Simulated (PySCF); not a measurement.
Isomers C5H9NO3Si:

A. `N1=C(OCC)C(O[SiH3])=CO1`
B. `InChI=1S/C5H9NO3Si/c1-4(6-3)8-10-9-5(2)7/h1,3,10H2,2H3`
C. `InChI=1S/C5H9NO3Si/c1-7-2-4-5(9-10)3-8-6-4/h3H,2H2,1,10H3`
D. `InChI=1S/C5H9NO3Si/c1-9-10(8)6-3-2-5(7)4-6/h2-4,7-8,10H,1H3/t10-/m0/s1`

Spectrum 1. ¹H NMR (300 MHz, computed): δ 7.89 (d, 1H), 7.04 (d, 1H), 5.20 (s, 2H), 4.10 (m, 1H), 4.07 (m, 1H), 2.17 (s, 3H). ¹³C{¹H} NMR (computed): δ 176.8 (C), 168.8 (C), 155.1 (CH2), 81.3 (CH2), 23.9 (CH3).

Spectrum 2. ¹H NMR (300 MHz, computed): δ 6.47 (m, 1H), 6.19 (m, 1H), 6.18 (m, 1H), 4.85 (s, 1H), 4.14 (s, 3H), 3.50 (br s, 1H), 2.32 (br s, 1H). ¹³C{¹H} NMR (computed): δ 155.3 (C), 121.6 (CH), 107.2 (CH), 104.2 (CH), 53.7 (CH3).

Spectrum 3. ¹H NMR (300 MHz, computed): δ 8.28 (s, 1H), 5.13 (s, 3H), 4.73 (s, 2H), 3.78 (s, 3H). ¹³C{¹H} NMR (computed): δ 158.4 (C), 147.6 (C), 145.7 (CH), 64.0 (CH2), 59.5 (CH3).

Spectrum 4. ¹H NMR (300 MHz, computed): δ 8.06 (s, 1H), 5.20 (s, 3H), 4.65 (q, 2H), 1.59 (t, 3H). ¹³C{¹H} NMR (computed): δ 169.4 (C), 150.3 (CH), 137.5 (C), 67.5 (CH2), 14.8 (CH3).

No solvent, non-relativistic Hamiltonian, a single conformation, rapidly exchanging positions averaged. Shieldings: GIAO PBE0/pcSseg-1; geometry: GFN2-xTB; PySCF 2.14.0 with density-fitted response routines.

Shifts are taken against calculated references (same method and geometry level): ¹H, ¹³C against TMS. Where no couplings were computed, multiplicities follow the n + 1 count of equivalent neighbours, and m marks all less simple cases (inequivalent or close neighbours, rings, F or P nearby). Shifts are as computed. Against solution values, carbons near 30 ppm lie about +3 ppm off and those near 130 ppm about +5 ppm. Of 1309 compounds with measured shifts, 239 miss one by over three times the rms of a fit or turn the order of signals round; such compounds aren't used in these exercises. OH and NH positions are gas-phase values without hydrogen bonding to other molecules.

Which spectrum belongs to which compound?

Results:

1–B, 2–D, 3–C, 4–A.

- Spectrum 1 (B): 5 ¹³C signals; δC 168.8 is an alkene carbon bearing oxygen; δC 81.3 is a β carbon of an enol-ether or enamine type C=C.
- Spectrum 2 (D): 5 ¹³C signals; δC 155.3 is an aromatic carbon bearing oxygen; δC 107.2 is an aromatic CH.
- Spectrum 3 (C): 5 ¹³C signals; δC 147.6 is an aromatic carbon bearing oxygen; δC 64.0 is an sp3 CH2 bonded to O, on an aromatic ring.
- Spectrum 4 (A): 5 ¹³C signals; δC 169.4 is an aromatic carbon bearing oxygen; δC 137.5 is an aromatic carbon bearing oxygen.

Timing: 4 timed runs behind this (PBE0/pcSseg-1 NMR shielding; inputs of 19 atoms) took 55 s to 1.7 min of wall time each, on one thread of Arm Neoverse N1 or Arm Neoverse V2. The hosts were shared, so the times are rough.
